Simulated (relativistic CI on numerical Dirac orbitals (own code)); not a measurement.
Electric-dipole lines of Bk⁵⁰⁺

Computed by Dirac-Coulomb-Breit CI, KLI orbitals optimised for each configuration, model QED, unscaled Slater integrals (own radial code, finite nucleus).

CI space (outside the closed core [Ar] 3d10): 4s²4p⁶4d¹⁰4f, 4s²4p⁶4d⁹4f², 4s²4p⁵4d¹⁰4f², 4s²4p⁶4d¹⁰5s, 4s²4p⁶4d¹⁰5p, 4s4p⁶4d¹⁰4f², 4s²4p⁶4d⁹4f5s, 4s²4p⁶4d¹⁰5d, 4s²4p⁶4d¹⁰5f, 4s²4p⁶4d⁹4f5p, 4s²4p⁶4d¹⁰5g, 4s²4p⁶4d¹⁰6s, 4s²4p⁵4d¹⁰4f5s, 4s²4p⁶4d¹⁰6p, 4s²4p⁶4d⁹4f5f, 4s²4p⁶4d¹⁰6d, 4s²4p⁶4d¹⁰6f, 4s4p⁶4d¹⁰5s², 4s²4p⁶4d¹⁰7s, 4s²4p⁶4d¹⁰7p, 4s4p⁶4d¹⁰4f5p, 4s4p⁶4d¹⁰5p², 4s²4p⁶4d¹⁰8s, 4p⁶4d¹⁰4f³, 4p⁶4d⁹4f⁴, 4p⁵4d¹⁰4f⁴, 4p⁶4d⁹4f³5s. Double excitations out of closed p, d and f shells are left out; levels of such configurations are missing from the list, as are those of other unlisted configurations, and high levels can miss mixing partners. These lack a partner that the ground configuration has and come out too high: 4s²4p⁶4d⁹4f5p, 4s²4p⁵4d¹⁰4f5s, 4s²4p⁶4d⁹4f5f.

```
λ vac (Å)                     Lower                        Upper   A (s⁻¹)  E lower (eV)  E upper (eV)
   10.118   4s²4p⁶4d¹⁰4f ²F°7/2 [2]   4s²4p⁵4d¹⁰4f5s ²F7/2 [357]  1.08e+13         20.87       1246.30
   10.137   4s²4p⁶4d¹⁰4f ²F°5/2 [1]   4s²4p⁵4d¹⁰4f5s ²F5/2 [347]  1.25e+13          0.00       1223.07
   10.144   4s²4p⁶4d¹⁰4f ²F°5/2 [1]   4s²4p⁵4d¹⁰4f5s ⁴F7/2 [346]  8.62e+12          0.00       1222.26
   10.179   4s²4p⁶4d¹⁰4f ²F°5/2 [1]   4s²4p⁵4d¹⁰4f5s ²G7/2 [344]  1.16e+13          0.00       1218.07
   10.195   4s²4p⁶4d¹⁰4f ²F°7/2 [2]   4s²4p⁵4d¹⁰4f5s ²G9/2 [353]  1.34e+13         20.87       1237.05
   10.224   4s²4p⁶4d¹⁰4f ²F°5/2 [1]     4s²4p⁶4d¹⁰5g ²G7/2 [340]  4.71e+13          0.00       1212.71
   10.382   4s²4p⁶4d¹⁰4f ²F°7/2 [2]     4s²4p⁶4d¹⁰5g ²G9/2 [341]  4.70e+13         20.87       1215.11
   11.357   4s²4p⁶4d¹⁰4f ²F°5/2 [1]    4s²4p⁶4d⁹4f5p ²F5/2 [274]  8.00e+12          0.00       1091.70
   11.357   4s²4p⁶4d¹⁰4f ²F°7/2 [2]    4s²4p⁶4d⁹4f5p ²F7/2 [294]  6.14e+12         20.87       1112.56
   11.394   4s²4p⁶4d¹⁰4f ²F°5/2 [1]    4s²4p⁶4d⁹4f5p ²G7/2 [269]  7.79e+12          0.00       1088.19
   11.413   4s²4p⁶4d¹⁰4f ²F°7/2 [2]    4s²4p⁶4d⁹4f5p ²G9/2 [289]  7.45e+12         20.87       1107.19
   12.170   4s²4p⁶4d¹⁰4f ²F°7/2 [2]    4s²4p⁶4d⁹4f5p ²F7/2 [235]  7.59e+12         20.87       1039.61
   12.247   4s²4p⁶4d¹⁰4f ²F°7/2 [2]    4s²4p⁶4d⁹4f5p ²G9/2 [231]  4.55e+12         20.87       1033.21
   12.263   4s²4p⁶4d¹⁰4f ²F°5/2 [1]    4s²4p⁶4d⁹4f5p ²G7/2 [223]  5.69e+12          0.00       1011.04
   27.887   4s²4p⁶4d¹⁰4f ²F°5/2 [1]     4s²4p⁶4d⁹4f² ²F5/2 [105]  1.20e+13          0.00        444.59
   28.066   4s²4p⁶4d¹⁰4f ²F°7/2 [2]     4s²4p⁶4d⁹4f² ²D5/2 [109]  1.09e+13         20.87        462.63
   28.088   4s²4p⁶4d¹⁰4f ²F°5/2 [1]     4s²4p⁶4d⁹4f² ²D3/2 [102]  1.01e+13          0.00        441.41
   28.130   4s²4p⁶4d¹⁰4f ²F°7/2 [2]     4s²4p⁶4d⁹4f² ²F7/2 [108]  1.15e+13         20.87        461.62
   28.783   4s²4p⁶4d¹⁰4f ²F°7/2 [2]     4s²4p⁶4d⁹4f² ²G9/2 [106]  7.44e+12         20.87        451.62
   29.488   4s²4p⁶4d¹⁰4f ²F°5/2 [1]      4s²4p⁶4d⁹4f² ²G7/2 [86]  5.42e+12          0.00        420.46
   34.256   4s²4p⁶4d¹⁰4f ²F°5/2 [1]      4s²4p⁶4d⁹4f² ²G7/2 [51]  9.78e+11          0.00        361.94
   34.273  4s²4p⁶4d⁹4f² ²L17/2 [23]  4s²4p⁵4d¹⁰4f² ²K°15/2 [128]  1.99e+12        337.77        699.53
   34.313   4s²4p⁶4d⁹4f² ²K13/2 [6]  4s²4p⁵4d¹⁰4f² ²I°11/2 [114]  2.07e+12        314.44        675.78
   34.315  4s²4p⁶4d⁹4f² ⁴K17/2 [41]  4s²4p⁵4d¹⁰4f² ⁴I°15/2 [142]  1.99e+12        353.03        714.34
   34.349  4s²4p⁶4d⁹4f² ⁴K15/2 [16]  4s²4p⁵4d¹⁰4f² ⁴I°13/2 [122]  2.02e+12        331.82        692.78
   34.440   4s²4p⁶4d⁹4f² ⁴I11/2 [9]   4s²4p⁵4d¹⁰4f² ⁴H°9/2 [116]  1.50e+12        318.47        678.47
   34.453  4s²4p⁶4d⁹4f² ⁴H13/2 [20]  4s²4p⁵4d¹⁰4f² ⁴G°11/2 [125]  1.83e+12        335.63        695.50
   34.538   4s²4p⁶4d⁹4f² ²H9/2 [13]   4s²4p⁵4d¹⁰4f² ²G°7/2 [119]  1.85e+12        325.55        684.52
   34.736    4s²4p⁶4d⁹4f² ⁴H9/2 [7]   4s²4p⁵4d¹⁰4f² ⁴G°7/2 [113]  1.10e+12        316.46        673.39
   34.779   4s²4p⁶4d¹⁰4f ²F°7/2 [2]      4s²4p⁶4d⁹4f² ⁴F7/2 [62]  6.71e+11         20.87        377.36
```

Terms are leading LS components. Brackets give the number of a level in order of energy, since labels repeat. The list gives strong lines, with weight on those to low levels, without lines whose two gauges differ by over a factor of 2.5, among the lowest 400 of 3043 levels, so that lines to higher ones, which can be the strongest, are missing. Levels whose partners in the same complex of configurations lie outside the list can be far off, and so can their lines. Rates are taken at the computed energies, electric ones in the length gauge.

At this charge energies of transitions that change n are usually good to better than 1 %, and those within a shell (Δn = 0) to a few per cent.

LS names give the leading component of a level, which can be under half, so a name can repeat, a term be missing and a line seem to break the LS rules.

The calculation behind this took 2.4 s of wall time on one thread of Intel Xeon 6975P-C (Granite Rapids). The host was shared, so the time is rough.
